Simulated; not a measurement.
`BCBCl` + `CC[SiH2]Br` → `BCBCC` + `Cl[SiH2]Br`  (redistribution)

Computed with an electronic-structure code on PBE0-D4/def2-TZVP structures; ΔE is electronic, products minus reactants. CBS: MP2 limit from def2 TZ/QZ plus the TZ coupled-cluster correction, frozen cores. DFT in def2-TZVPP. For Br outer-core shells are correlated without core-valence functions, which leaves a few kJ/mol of doubt a bond. Scalar relativity is left out up to krypton. One conformer a species, not always the lowest.

| level | ΔE (eV) |
| --- | --- |
| PBE0-D4 | 0.05 |
| ωB97X-V | 0.04 |
| B2PLYP | 0.05 |
| PBE | 0.06 |
| SCS-MP2/def2-TZVPP | 0.07 |
| HF/CBS(def2) | -0.01 |
| MP2/CBS(def2) | 0.04 |
| CCSD/CBS(def2) | 0.02 |

(1) What does CCSD(T)/CBS give? (Estimate.)

Largest T1 diagnostic among the species: 0.012.

Answers

(1) The program gave: +0.04 eV. The listed levels differ from it by 0.01, 0.00, 0.01, 0.02, 0.03, -0.05, 0.00, -0.02 eV.

In def2-TZVPP, CCSD(T) changes the Hartree–Fock value by +0.09 eV (the triples alone add +0.02 eV) and MP2 changes it by +0.08 eV.

CCSD(T)/CBS has its own doubt, a few kJ/mol and more with outer-core shells, so smaller differences from it don't rank the levels.

Wall-clock times of runs on species here (5 to 15 atoms): PBE0-D4/def2-TZVPP single point (4 runs), 2.1 to 3.3 s each; PBE0-D4/def2-TZVP vibrational analysis (3 runs), 38 s to 2 min each. They ran on 2 to 4 threads of Arm Neoverse V1 or Intel Xeon Platinum 8581C (where recorded). Some hosts were shared, and the program was a development build.
